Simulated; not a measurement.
Computed with an electronic-structure code on PBE0-D4/def2-TZVP structures; ΔE is electronic, products minus reactants. CCSD(T)/CBS adds triple-zeta CCSD(T) − MP2 to the extrapolated MP2 energy (def2 sets, frozen cores). Functionals use def2-TZVPP. B3LYP here is the variant with VWN-RPA as its local correlation; programs differ in this. HSE06 is defined as in plane-wave codes. Each species was taken in one conformer, which may not be the lowest.

Consider the ligand exchange at the Si–C bond: `NC(S)C[SiH3]` + `[NH2][AlH][Cl]` → `[SiH3][NH][AlH][Cl]` + `CC(N)S`.

`NC(S)C[SiH3]`:

Z-matrix (Å, degrees):
```
C
S 1 1.820
C 1 1.529 2 107.3
N 1 1.446 2 109.4 3 -126.9
H 1 1.094 2 107.4 3 116.8
H 2 1.342 1 95.6 3 180.0
Si 3 1.888 1 115.6 2 60.7
H 3 1.096 1 109.7 2 -63.3
H 3 1.096 1 108.0 2 -178.9
H 4 1.015 1 110.2 2 -178.5
H 4 1.014 1 110.1 2 62.5
H 7 1.484 3 112.0 1 -77.9
H 7 1.488 3 109.5 1 43.6
H 7 1.489 3 108.9 1 162.1
```

`[NH2][AlH][Cl]`:

Z-matrix (Å, degrees):
```
N
Al 1 1.756
H 1 1.007 2 125.0
H 1 1.007 2 124.3 3 180.0
Cl 2 2.098 1 117.5 3 0.0
H 2 1.570 1 121.9 3 -180.0
```

`[SiH3][NH][AlH][Cl]`:

```xyz
9

Si   -0.376    1.374   -0.040
N     0.647   -0.019   -0.142
Al    0.324   -1.745    0.085
Cl   -1.619   -2.353    0.570
H     0.103    2.326    1.000
H    -0.417    2.115   -1.332
H    -1.742    0.913    0.306
H     1.610    0.196   -0.374
H     1.471   -2.806   -0.073
```

`CC(N)S`:

```xyz
11

C     0.630    0.830    0.290
C    -0.445   -0.233    0.156
N    -0.986   -0.410   -1.172
S     0.171   -1.890    0.631
H     0.968    0.940    1.323
H     1.495    0.579   -0.330
H     0.234    1.796   -0.039
H    -1.283    0.007    0.816
H    -0.239   -0.535   -1.846
H    -1.530    0.399   -1.446
H     0.985   -1.482    1.617
```

**Question.** Is it downhill or uphill in electronic energy at CCSD(T)/CBS, and by how much? (Best estimate.)

**Answer.** The calculation gave: Downhill: ΔE = -54.9 kJ/mol.

**Question.** What do these levels give: LDA (SPW92), B3LYP-D4, BLYP, B3LYP, HSE06, CAM-B3LYP, RPA@PBE/def2-TZVPP, HF/def2-SVP, CCSD/def2-SVP, MP2/def2-TZVPP, CCSD(T)/def2-TZVPP, SCS-MP2/def2-QZVPP? (Estimate.)

**Answer.** Computed: LDA (SPW92) -43.1, B3LYP-D4 -55.3, BLYP -56.2, B3LYP -58.3, HSE06 -51.2, CAM-B3LYP -58.5, RPA@PBE/def2-TZVPP -56.5, HF/def2-SVP -65.4, CCSD/def2-SVP -54.0, MP2/def2-TZVPP -55.4, CCSD(T)/def2-TZVPP -55.4, SCS-MP2/def2-QZVPP -59.0 kJ/mol.

**Question.** What do rigid-rotor, harmonic-oscillator terms from PBE0-D4/def2-TZVP frequencies (298.15 K, 1 bar) make of the CCSD(T)/CBS value? (An estimate is asked.)

**Answer.** The program gave: ΔZPE = +2.0 kJ/mol, ΔH = -52.9 kJ/mol, ΔS = 8 J/(mol·K), ΔG = -55.2 kJ/mol.

Largest T1 diagnostic among the species: 0.011.

In def2-TZVPP, CCSD(T) changes the Hartree–Fock value by +15.5 kJ/mol (the triples alone add +2.1 kJ/mol) and MP2 changes it by +15.5 kJ/mol. From BLYP to BHLYP (50 % exact exchange), in def2-TZVPP and without D4, ΔE moves by −6.6 kJ/mol.

Wall-clock times of runs on species here (6 to 14 atoms): PBE0-D4/def2-TZVPP single point (4 runs), 1.1 to 5.5 s each; CCSD(T)/def2-SVP single point (4 runs), 0.5 to 8.5 s each; B3LYP-D4/def2-TZVPP single point (4 runs), 3.3 to 8.5 s each; PBE0-D4/def2-TZVP relaxation (4 runs), 32 to 74 s each; PBE0-D4/def2-TZVP vibrational analysis (4 runs), 23 s to 3.6 min each; CCSD(T)/def2-TZVPP single point (4 runs), 6 s to 13 min each. They ran on 2 to 4 threads of Arm Neoverse V1 (where recorded). Some hosts were shared with other jobs. The program was a development build.
